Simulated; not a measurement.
C3H7BOZn, SMILES `OB1C[CH2][Zn][CH2]1`. Total charge 0; spin multiplicity 1.

Cartesian coordinates in Å:
```
O -0.577 -1.824 -0.934
B -0.015 -0.867 -0.133
C -0.989 0.336 0.313
C -0.513 1.770 -0.079
Zn 1.362 1.158 -0.122
C 1.504 -0.808 0.213
H 0.045 -2.523 -1.152
H -1.997 0.141 -0.070
H -1.056 0.291 1.409
H -0.866 2.054 -1.071
H -0.810 2.540 0.630
H 1.714 -0.793 1.290
H 2.199 -1.473 -0.295
```

(1) What are the harmonic wavenumbers in cm⁻¹ at PBE0-D4/def2-TZVP (finite differences of forces, unscaled)? (Estimate.)

(2) Is this a minimum?

(3) Give the ideal-gas thermochemistry at 298.15 K and 1 bar (rigid rotor, harmonic oscillator; point group C1, symmetry number 1).

Results:

(1) Computed: 80, 127, 238, 323, 361, 464, 517, 576, 615, 643, 675, 721, 756, 841, 904, 939, 965, 1012, 1027, 1183, 1211, 1259, 1354, 1414, 1433, 1451, 3011, 3059, 3064, 3090, 3155, 3162, 3872.

(2) Yes, all 33 modes are real.

(3) Zero-point energy 260.2 kJ/mol; H(298) − E = 281.4 kJ/mol; entropy 350.7 J/(mol·K), of which translation 170.1, rotation 115.7, vibration 65.0; G(298) − E = 176.9 kJ/mol. Modes under 100 cm⁻¹ are hindered rotations or soft bends, so the harmonic entropy is rough.

Wall-clock times of runs on this molecule (13 atoms): PBE0-D4/def2-TZVP relaxation, 23 s; PBE0-D4/def2-TZVP vibrational analysis, 76 s. They ran on one NVIDIA H100 GPU, with 2 threads of AMD EPYC 7R13. The hosts and some GPUs were shared, and the program was a development build.
